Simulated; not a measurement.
Reactions of C$_{2}$H$_{4}$OS (`C=C(O)S`).

Program: an electronic-structure code. Geometries: PBE0-D4/def2-TZVP. ΔE: electronic, gas phase. CBS: MP2 limit from def2 TZ/QZ plus the TZ coupled-cluster correction, frozen cores. This one scheme is used for every species. DFT in def2-TZVPP. Elements past krypton have def2 core potentials. For I outer-core shells are correlated without core-valence functions, which leaves a few kJ/mol of doubt a bond. One conformer a species, not always the lowest.

```csv
reaction,CCSD(T)/CBS(def2) (eV)
`C=C(O)S` + H₂O → `C=C(O)O` + H₂S,0.05
`C=C(O)S` + NH₃ → `C=C(N)S` + H₂O,-0.17
`C=C(O)S` + HI → `C=C(S)I` + H₂O,-0.19
`C=C(O)S` + CH₃SH → `C=C(O)CS` + H₂S,?
```

(1) Fill in the missing values. (An estimate is asked.)

Largest T1 diagnostic: 0.012, for `C=C(O)S`.

Answers

(1) Computed: `C=C(O)S` + CH₃SH → `C=C(O)CS` + H₂S: -0.23 eV.

Wall-clock times of runs on species here: CCSD(T)/def2-TZVPP single point (10 runs), 0.3 s to 2.1 min each. They ran on 2 to 4 threads of various AMD EPYC, Arm Neoverse and Intel Xeon processors (where recorded). Some shared hosts; development build.
